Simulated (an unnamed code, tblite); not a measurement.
Forces on closo-2,3-C2B3 (C2H5B3) at its r2SCAN-D4/def2-SVP geometry. Total charge 0; singlet.

The xTB rows come from tblite. Another isomer (singlet) lies 2.43 eV lower at PBE0-D4/def2-TZVP; other spin states weren't run for this one.

GFN1-xTB (tblite), largest force 2.01 eV/Å:

```xyz
10
positions Å, forces eV/Å
B    -0.965   -0.241    0.789   -0.314    0.066    0.768
B     0.988    0.260   -0.760    0.777    0.371   -0.004
B     0.532    0.484    0.813    0.901    0.785    1.252
C    -0.534    0.511   -0.506   -1.291    0.788   -1.324
C     0.133   -0.879   -0.114    0.014   -1.931   -0.558
H    -1.219    0.942   -1.239    0.306   -0.285    0.304
H     0.156   -1.923   -0.431   -0.073    0.506    0.081
H    -1.960   -0.556    1.360    0.524    0.143   -0.386
H     1.780    0.392   -1.638   -0.492   -0.114    0.432
H     1.090    1.010    1.727   -0.353   -0.328   -0.564
```

GFN2-xTB (tblite), largest force 0.88 eV/Å:

```
B -0.060 0.113 0.504
B 0.450 0.260 0.156
B 0.338 0.285 0.436
C -0.541 0.203 -0.589
C -0.080 -0.757 -0.319
H 0.348 -0.343 0.331
H -0.094 0.578 0.072
H 0.592 0.167 -0.415
H -0.535 -0.118 0.491
H -0.417 -0.389 -0.669
```

PBE-D4/def2-TZVP (unnamed code), largest force 0.23 eV/Å:

```
B -0.133 -0.031 0.116
B 0.139 0.040 -0.095
B 0.037 0.032 0.050
C -0.132 0.144 -0.120
C 0.045 -0.224 -0.016
H 0.075 -0.045 0.081
H -0.001 0.114 0.037
H 0.133 0.046 -0.065
H -0.097 -0.012 0.122
H -0.066 -0.063 -0.110
```

Wall time with 10 atoms in the input: PBE-D4/def2-TZVP single point in the unnamed code, 3.1 s on 2 threads, on Arm Neoverse V1. Time covers all that its run computed. The hosts were shared with other jobs. The unnamed code was a development build.
